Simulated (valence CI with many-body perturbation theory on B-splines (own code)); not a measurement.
Results of a calculation; reference values are marked as such.
# Lr XXX: magnetic and hyperfine properties of the levels

Method: relativistic CI+MBPT: six valence electrons over a frozen Dirac-Fock core [Xe] 4f14, a basis of 7 s, 7 p, 8 d, 6 f, 4 g, 1 h functions for each j, with the one-electron correlation potential Σ1, the two-electron term Σ2, the three-electron term Σ3, Breit, model QED; selected CI, second order for the rest, scaled by the run's own slope (own B-spline code, finite nucleus).

No measured spectrum was set against this ion. As an estimate, large intervals hold to a few tenths of a per cent, small ones and those within an open d or f shell to about a per cent. Not all symmetries were solved, so the list stops early. Among the levels kept, up to 510 cm⁻¹ of a level comes from second order outside the variational space, and about a tenth of that is noise between levels of different J, which matters for small intervals. Only levels of the ground parity were solved; by the run's estimate the other parity begins above the list, which can be wrong where configurations are misplaced.

A/g_I is the dipole constant over the nuclear g factor μ/I (μ in nuclear magnetons, uniformly magnetised nucleus), B/Q the quadrupole constant per barn. Both hold the static response of the core; the bare values leave it out. Large factors of s and p1/2 electrons are usually good to 5 to 10 %; those of open d and f shells near neutrality can be off by tens of per cent, and small factors of p3/2, d and f electrons come from cancelling terms and can be off by a factor of two or in sign, in half-filled shells by more. B is blank for J = 1/2, where it vanishes, and for nearly pure S terms. Energies count from the lowest level. Levels with J = 0 are left out.

Levels are named by their leading jj configuration (3d3/2^4 stands for four electrons in 3d with j = 3/2), which in mixed levels can hold well under half, so a name can repeat and another be missing.

| Level | E (cm⁻¹) | g | A/g_I (MHz) | A/g_I bare | B/Q (MHz/b) | B/Q bare |
| --- | --- | --- | --- | --- | --- | --- |
| (5d3/2^4 5d5/2^2) J=4 | 0.0 | 1.239 | 5620 | 7970 | 16000 | 14300 |
| (5d3/2^4 5d5/2^2) J=2 | 15728 | 1.256 | 5330 | 7870 | -9820 | -8700 |
| (5d3/2^3 5d5/2^3) J=3 | 161800 | 1.344 | 1500 | 4500 | -1080 | -1160 |
| (5d3/2^3 5d5/2^3) J=4 | 165290 | 1.188 | 6580 | 8340 | 16200 | 15000 |
| (5d3/2^3 5d5/2^3) J=1 | 172090 | 1.256 | 5850 | 8550 | -5410 | -4640 |
| (5d3/2^3 5d5/2^3) J=5 | 184050 | 1.134 | 8940 | 10400 | 9430 | 8780 |

Timing: the calculation behind this took 44 min (wall time) on one thread of Intel Xeon at 2.3 GHz. The host was shared with other jobs.
